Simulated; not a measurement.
Values are calculated unless marked as measured or tabulated.
Q: Spin polarisation of the 4d8 shell in Rh+. Start: [Kr] 4d(up 4, down 4); electrons of 4d are moved from spin down to spin up, other shells keep equal spins. Level of theory: scalar-relativistic Kohn-Sham, LDA (Slater exchange, Perdew-Wang correlation), spin-polarised, spherical densities, finite nucleus; Fermi nuclear charge, rms radius of each element as measured or else 0.836 A^(1/3) + 0.57 fm (a radial shooting solver on a logarithmic mesh with Libxc functionals). Estimate the energy gained and the exchange splitting at a moment of 2 Bohr magnetons.

A: At moment 2 the spin-polarisation energy is -0.592 eV and the 4d exchange splitting 1.186 eV, that is 0.593 eV per Bohr magneton; E = -I m^2/4 would give I = 0.592 eV.

Time and hardware: of two timed runs behind this, the shorter took 0.13 s of wall time and the longer 0.14 s, on one thread (processor not recorded).
